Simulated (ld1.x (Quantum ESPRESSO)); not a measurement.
**Logarithmic derivatives: titanium, PAW**

ld1.x (Quantum ESPRESSO) 7.5 input, shortened:

```
&input
   title='Ti', zed=22., rel=2, dft='PBE', iswitch=3,
   config='[Ar] 3d2.5 4s1.5 4p0', rel_dist='average'
 /
 &inputp
   pseudotype=3, lpaw=.true., tm=.true., lloc=-2, rcloc=4.35,
   nlcc=.true., new_core_ps=.true., rcore=1.50,
   which_augfun='GAUSS', rmatch_augfun=1.15
 /
6
4S  1  0   1.50   0.00  3.05  3.20  0.0
4S  1  0   0.00   1.90  3.05  3.20  0.0
4P  2  1   0.00   0.00  3.30  4.65  0.0
4P  2  1   0.00   0.75  3.30  4.65  0.0
3D  3  2   2.50   0.00  1.45  2.00  0.0
3D  3  2   0.00   0.70  1.45  2.00  0.0
 &test
   configts(1)='3d2.5 4s1.5 4p0'
 /
```

Open shells are filled in proportion to 2j + 1 (rel_dist='average').

The phase is arctan(r·u′/u) with u = r·R(r), unwrapped; energies in Ry, scanned from -2 to 5 Ry. A pole is an energy at which the radial function vanishes at the test radius. The pseudo phase is shifted by a multiple of π to meet the all-electron one at the reference energy, and phase errors are pseudo minus all-electron; the curves can meet again beyond the range given. Levels narrower than the energy grid can be missing from the lists of poles.

```json
{"channel": "s", "radius (bohr)": "5.03", "reference energy (Ry)": "-0.30", "poles, all-electron": "-0.12, 1.70, 4.60", "poles, pseudo": "-0.12, 1.70, 4.91", "unbroken range about the reference energy with phases within 0.05 rad": "below 2.8", "phase error 1 Ry above the reference energy (rad)": "+0.042"}
{"channel": "p1/2", "radius (bohr)": "5.03", "reference energy (Ry)": "-0.09", "poles, all-electron": "0.25, 2.13", "poles, pseudo": "0.25, 1.92, 4.45", "unbroken range about the reference energy with phases within 0.05 rad": "below 1.0", "phase error 1 Ry above the reference energy (rad)": "-0.004"}
{"channel": "p3/2", "radius (bohr)": "5.03", "reference energy (Ry)": "-0.09", "poles, all-electron": "0.26, 2.15", "poles, pseudo": "0.25, 1.94, 4.44", "unbroken range about the reference energy with phases within 0.05 rad": "below 1.0", "phase error 1 Ry above the reference energy (rad)": "-0.003"}
{"channel": "d3/2", "radius (bohr)": "5.03", "reference energy (Ry)": "-0.21", "poles, all-electron": "-0.19, 0.96, 2.95", "poles, pseudo": "-0.19, 0.96, 3.13", "unbroken range about the reference energy with phases within 0.05 rad": "below 1.7", "phase error 1 Ry above the reference energy (rad)": "+0.000"}
{"channel": "d5/2", "radius (bohr)": "5.03", "reference energy (Ry)": "-0.21", "poles, all-electron": "-0.19, 0.96, 2.96", "poles, pseudo": "-0.19, 0.96, 3.13", "unbroken range about the reference energy with phases within 0.05 rad": "below 1.7", "phase error 1 Ry above the reference energy (rad)": "+0.000"}
```

The ghost test of this file was not conclusive.

Phases in the p3/2 channel:

| E (Ry) | all-electron | pseudo |
| --- | --- | --- |
| -2.00 | 1.424 | 1.423 |
| -1.76 | 1.413 | 1.412 |
| -1.52 | 1.399 | 1.398 |
| -1.28 | 1.381 | 1.380 |
| -1.04 | 1.355 | 1.354 |
| -0.80 | 1.315 | 1.314 |
| -0.56 | 1.238 | 1.237 |
| -0.32 | 1.012 | 1.011 |
| -0.08 | -0.657 | -0.657 |
| 0.16 | -1.487 | -1.488 |
| 0.40 | -1.659 | -1.660 |
| 0.64 | -1.796 | -1.796 |
| 0.88 | -2.083 | -2.084 |
| 1.12 | -3.538 | -3.607 |
| 1.36 | -4.395 | -4.431 |
| 1.60 | -4.573 | -4.604 |
| 1.84 | -4.651 | -4.687 |
| 2.08 | -4.700 | -4.749 |
| 2.32 | -4.740 | -4.819 |
| 2.56 | -4.780 | -4.944 |
| 2.80 | -4.830 | -5.449 |
| 3.04 | -4.914 | -7.303 |
| 3.28 | -5.139 | -7.637 |
| 3.52 | -6.547 | -7.732 |
| 3.76 | -7.519 | -7.780 |
| 4.00 | -7.688 | -7.812 |
| 4.24 | -7.756 | -7.836 |
| 4.48 | -7.795 | -7.857 |
| 4.72 | -7.823 | -7.878 |
| 4.96 | -7.844 | -7.902 |

Time and hardware: the calculation behind this took 1.9 s of wall time on one thread (processor not recorded).
